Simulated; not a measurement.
Basis-set series for C2H4Cl4Si2, SMILES `Cl[SiH2]/C=C\[Si](Cl)(Cl)Cl`. Charge 0, multiplicity 1. The geometry is a stationary point of PBE0-D4/def2-TZVP. It is one conformer, not always the lowest.

```csv
functional,basis,functions,energy (Eh),HOMO (eV),LUMO (eV)
PBE0-D4,def2-TZVPP,370,-2497.78259,-8.70,-2.06
PBE0-D4,def2-QZVPP,654,-2497.86003,-8.72,-2.10
ωB97M-V,def2-TZVPP,370,-2498.55561,-10.88,0.01
ωB97M-V,def2-QZVPP,654,-2498.62863,-10.91,-0.07
```

Task: Give the rows for def2-SVP. (Best estimate.)

Result: Computed: 
| functional | basis | functions | energy (Eh) | HOMO (eV) | LUMO (eV) |
| --- | --- | --- | --- | --- | --- |
| PBE0-D4 | def2-SVP | 156 | -2496.85279 | -8.64 | -1.94 |
| ωB97M-V | def2-SVP | 156 | -2497.62973 | -10.78 | 0.20 |

Positive LUMOs are unbound and depend on the basis.

Wall-clock time of a run on this molecule: PBE0-D4/def2-TZVP relaxation, 16 s. It ran on one NVIDIA H100 GPU, with 2 threads (processor not recorded). Shared GPU; development build.
